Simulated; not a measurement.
Isolated molecules relaxed with PBE0-D4/def2-TZVP; ΔE leaves out vibrations. CBS: MP2 limit from def2 TZ/QZ plus the TZ coupled-cluster correction, frozen cores. Functionals use def2-TZVPP. Elements past krypton have def2 core potentials. For In outer-core shells are correlated without core-valence functions, which leaves a few kJ/mol of doubt a bond. Each species was taken in one conformer, which may not be the lowest.

Consider the cleavage of the Si–Si bond: `O[SiH2][SiH]([SiH3])S` + `[CH3][In]([NH2])[OH]` → `[CH3][In]([NH2])[O][SiH3]` + `O[SiH2][SiH2]S`.

```csv
level,ΔE (kJ/mol),difference from CCSD(T)/CBS
PBE-D4,-78.9,25.7
r2SCAN-D4,-99.7,4.9
PBE0-D4,-87.3,17.3
r2SCAN,-100.3,4.3
PBE0,-89.2,15.4
MP2/def2-TZVPP,-110.6,-6.0
CCSD(T)/def2-TZVPP,-105.9,-1.3
MP2/def2-QZVPP,-110.7,-6.1
HF/CBS(def2),-135.3,-30.7
CCSD/CBS(def2),-108.1,-3.5
CCSD(T)/CBS,-104.6,0
```

Largest T1 diagnostic among the species: 0.015.

The D4 term adds +3.2 kJ/mol with B3LYP and +1.9 kJ/mol with PBE0; it sums over pairs of atoms, weighted by their polarisabilities, and B3LYP, whose exchange is more repulsive, gets the larger term. From PBE to PBE0 (25 % exact exchange), in def2-TZVPP and without D4, ΔE moves by −8.4 kJ/mol.

B3LYP here is the variant with VWN-RPA as its local correlation; programs differ in this.

CCSD(T)/CBS has its own doubt, a few kJ/mol and more with outer-core shells, so smaller differences from it don't rank the levels.

Wall-clock times of runs on species here (10 to 13 atoms): PBE-D4/def2-TZVPP single point (4 runs), 1.6 to 4.1 s each on 2 to 4 threads, plus one NVIDIA H100 GPU for one of the runs; CCSD(T)/def2-TZVPP single point (4 runs), 4.3 s to 16 min each on 2 to 4 threads, plus one NVIDIA H100 GPU for one of the runs. They ran on various AMD EPYC and Arm Neoverse processors. The hosts and some GPUs were shared with other jobs. The program was a development build.
